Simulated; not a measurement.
All-electron atom: the titanium ion Ti2+ in [Ne] 3s2 3p5 3d2 4s1 (not the ground configuration).

Calculated with a radial shooting solver on a logarithmic mesh with Libxc functionals: Dirac Kohn-Sham, OLYP, spin-unpolarised, spherical densities, finite nucleus; open shells fill j = l - 1/2 first; Fermi nuclear charge, rms radius 3.5921 fm.

Energy parts (eV):
| part | energy |
|---|---|
| total | -23175.398 |
| kinetic | 23403.937 |
| electron-nucleus | -54666.153 |
| Hartree | 9217.580 |
| exchange-correlation | -1130.763 |

Orbitals (lengths in bohr, moments of r in powers of bohr; <r^-3> diverges for s and p1/2):
| orbital | occ. | eigenvalue (eV) | <r^-3> |
|---|---|---|---|
| 1s1/2 | 2 | -4895.178 | - |
| 2s1/2 | 2 | -563.7986 | - |
| 2p1/2 | 2 | -475.1972 | - |
| 2p3/2 | 4 | -469.4069 | 260.8 |
| 3s1/2 | 2 | -86.3396 | - |
| 3p1/2 | 2 | -62.6008 | - |
| 3p3/2 | 3 | -61.9101 | 31.33 |
| 3d3/2 | 2 | -25.8016 | 2.599 |
| 3d5/2 | 0 | -25.7384 | 2.573 |
| 4s1/2 | 1 | -18.7933 | - |

The highest occupied level is 4s1/2 at -18.793 eV. The configuration is held as typed, so some empty levels lie below it. Summed over all electrons, <r^2> = 22.64 bohr^2, which gives a Langevin (diamagnetic) susceptibility term of -17.9 x 10^-6 cm^3/mol.

Run time: the calculation behind this needed 0.07 s on one thread (processor not recorded).
